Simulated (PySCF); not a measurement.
# CH5B3O4Zn

The system: CH5B3O4Zn, a molecule; neutral, singlet. The structure, one conformer, was relaxed in the gas phase by PBE0-D3(BJ)/def2-SVP. No frequency run checks that it is a minimum.

SMILES: [CH3][Zn][O]B1OBOBO1

| atom | x (Å) | y (Å) | z (Å) |
| --- | --- | --- | --- |
| O1 | 0.877 | 2.260 | 0.644 |
| B2 | 1.978 | 2.573 | -0.089 |
| O3 | 2.459 | 1.685 | -1.025 |
| B4 | 1.834 | 0.482 | -1.225 |
| O5 | 0.728 | 0.165 | -0.493 |
| B6 | 0.214 | 1.055 | 0.474 |
| O7 | -0.859 | 0.714 | 1.168 |
| Zn8 | -1.591 | -0.908 | 0.778 |
| C9 | -2.479 | -2.588 | 0.484 |
| H10 | 2.540 | 3.625 | 0.073 |
| H11 | 2.262 | -0.291 | -2.044 |
| H12 | -2.179 | -3.327 | 1.243 |
| H13 | -2.220 | -2.991 | -0.507 |
| H14 | -3.572 | -2.468 | 0.533 |

Shieldings: GIAO PBE0/pcSseg-1. Shifts are against computed references at the same level: C TMS (σ 184.4 ppm), H TMS (σ 31.27 ppm). Core levels by delta-SCF with SCAN, pcX-2 on the ionised atom and pcseg-1 elsewhere, spin-free X2C; from the vacuum level, for chosen atoms.

**Question.** Give the shieldings and core levels atom by atom.

**Answer.** 
```json
{"atoms": "O1", "bonded to": "2 B", "σ (ppm)": "145.9", "δ (ppm)": "-", "core level (eV)": "1s 538.78"}
{"atoms": "B2", "bonded to": "2 O + 1 H", "σ (ppm)": "73.3", "δ (ppm)": "-", "core level (eV)": "1s 197.78"}
{"atoms": "O3", "bonded to": "2 B", "σ (ppm)": "116.9", "δ (ppm)": "-", "core level (eV)": "-"}
{"atoms": "B4", "bonded to": "2 O + 1 H", "σ (ppm)": "73.6", "δ (ppm)": "-", "core level (eV)": "-"}
{"atoms": "O5", "bonded to": "2 B", "σ (ppm)": "136.5", "δ (ppm)": "-", "core level (eV)": "1s 538.88"}
{"atoms": "B6", "bonded to": "3 O", "σ (ppm)": "84.1", "δ (ppm)": "-", "core level (eV)": "1s 198.17"}
{"atoms": "O7", "bonded to": "1 B + 1 Zn", "σ (ppm)": "198.7", "δ (ppm)": "-", "core level (eV)": "1s 537.40"}
{"atoms": "Zn8", "bonded to": "1 C + 1 O", "σ (ppm)": "1686.2", "δ (ppm)": "-", "core level (eV)": "-"}
{"atoms": "C9", "bonded to": "1 Zn + 3 H", "σ (ppm)": "203.0", "δ (ppm)": "-18.6", "core level (eV)": "-"}
{"atoms": "H10", "bonded to": "1 B", "σ (ppm)": "26.74", "δ (ppm)": "4.53", "core level (eV)": "-"}
{"atoms": "H11", "bonded to": "1 B", "σ (ppm)": "26.85", "δ (ppm)": "4.42", "core level (eV)": "-"}
{"atoms": "H12 H13 H14", "bonded to": "1 C", "σ (ppm)": "31.28", "δ (ppm)": "-0.02", "core level (eV)": "-"}
```

Values are those of this one static structure, with the three H of a rotating XH3 group averaged; atoms that internal rotation interchanges would show their mean in an NMR spectrum.

**Question.** Which of O1, O5, O7 holds its core electrons tightest, and by how much against the loosest?

**Answer.** O5 (bonded to 2 B), by 1.48 eV over O7 (bonded to 1 B + 1 Zn).

**Question.** By CAM-B3LYP/def2-SVPD (TDDFT singlets, Tamm-Dancoff triplets, ionisation by delta-SCF), where does absorption start, and what does vertical ionisation take?

**Answer.** The lowest singlet lies at 7.26 eV (f 0.325), the lowest triplet at 6.22 eV; vertical ionisation takes 10.92 eV.

Run times: 3 timed runs behind this (inputs of 14 atoms) took 17 s to 3 min of wall time each, on one thread of AMD EPYC 9R45. Among them: PBE0/pcSseg-1 NMR shielding, 17 s; TDDFT CAM-B3LYP/def2-SVPD, 3 min. This isn't a like-for-like benchmark. The hosts were shared, so the times are rough.
